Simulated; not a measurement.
Question: These are the eigenvalues of the occupied orbitals of an atom or ion with whole-number occupations (hartree). Calculated with a radial shooting solver on a logarithmic mesh with Libxc functionals: Dirac Kohn-Sham, PBE, spin-unpolarised, spherical densities, point nucleus.

1s1/2: -6253.622
2s1/2: -1242.934
2p1/2: -1202.461
2p3/2: -893.0129
3s1/2: -328.3608
3p1/2: -310.3309
3p3/2: -236.2585
3d3/2: -210.2073
3d5/2: -196.8989
4s1/2: -91.17267
4p1/2: -82.78068
4p3/2: -62.07284
4d3/2: -49.58481
4d5/2: -46.10016
4f5/2: -29.66619
4f7/2: -28.66180
5s1/2: -22.43944
5p1/2: -18.85875
5p3/2: -13.16929
5d3/2: -8.11872
5d5/2: -7.29873
6s1/2: -3.70694
6p1/2: -2.53566
5f5/2: -1.51515
6p3/2: -1.50905
5f7/2: -1.36510
7s1/2: -0.33857
6d3/2: -0.29452
6d5/2: -0.22824
7p1/2: -0.13588
7p3/2: -0.06615

Which element is it, and in what charge state? The configuration may be excited. Open shells, if any, are shared by 2j + 1.

Answer: Z = 107, bohrium, charge 0: Bh in [Rn] 5f14 6d4 7s2 7p1. The list shows which subshells hold electrons but not how many an open one holds; the 1s level, -6253.6 hartree, gives Z - s = 111.8 by -(Z - s)^2/2, which with screening and relativity narrows Z to a few neighbours, and the depths of the outer levels then fix element, charge and occupations together.

The calculation behind this took 0.22 s of wall time on one thread (processor not recorded).
